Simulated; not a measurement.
Species: C$_{2}$H$_{7}$AlO, charge 0, multiplicity 1. 
Geometry from a B3LYP-D3(BJ)/def2-TZVP optimisation:
SMILES: [CH3][Al]([CH3])[OH]
```xyz
11

C      1.7789    -0.7420     0.1083
Al    -0.0081     0.0485    -0.0045
C     -1.6499    -1.0012     0.0396
O     -0.2085     1.7391    -0.1494
H      1.9033    -1.2902     1.0475
H      2.5830    -0.0054     0.0479
H      1.9354    -1.4693    -0.6945
H     -2.5387    -0.3714    -0.0275
H     -1.6839    -1.7191    -0.7856
H     -1.7218    -1.5872     0.9610
H      0.5212     2.3589    -0.1823
```
Charge 0, spin multiplicity 1.

Basis-set convergence of Hartree-Fock and CCSD(T) correlation energies (hartree) with the program. Valence correlation only, unless marked. No spin-orbit coupling. No relativistic terms.

```tsv
basis	functions	E(HF)	E(corr, CCSD(T))
cc-pV(D+d)Z	100	-396.67278	-0.60895
cc-pV(T+d)Z	227	-396.73828	-0.74784
cc-pV(Q+d)Z	439	-396.75279	-0.79096
```

Extrapolating the two largest sets (X = 3 and 4) as X^-3: E(corr) = (64·(-0.79096) - 27·(-0.74784))/37 = -0.8224 Eh, an estimate of the basis-set limit. The largest set recovers 96.2 % of it, the smallest 74.0 %.
